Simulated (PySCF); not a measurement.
# At²⁺: excitation energy

At²⁺ [Xe] 4f14 5d10 6s2 6p3 (4S) → At²⁺ [Xe] 4f14 5d10 6s1 6p4 (4P), as a difference of total energies. All numbers are calculated (PySCF 2.14, scalar relativity through the core potential, in aug-cc-pVTZ-PP with one added diffuse shell each of d, f type with ECP60MDF (6s5p5d3f, 67 functions)). Correlated levels: valence: 5s2 5p6 5d10 frozen. The calculations carry no spin-orbit coupling.

```csv
method,excitation energy (eV)
UHF,13.664
LDA,14.267
PBE,14.089
PBE0,14.048
r2SCAN,13.984
r2SCAN0,13.979
BHandHLYP,13.976
M06-2X,13.861
TPSSh,13.992
MP2 (valence),13.481
SCS-MP2 (valence),13.441
```

Problem. How much does correlation contribute at MP2 (valence)?

Solution. 13.481 − (13.664) = -0.183 eV, measured against UHF.

Spin-orbit coupling is strong in these open shells (close to jj coupling). The scalar numbers leave it out and a first-order estimate fails, so it can dominate the gap to the real levels.
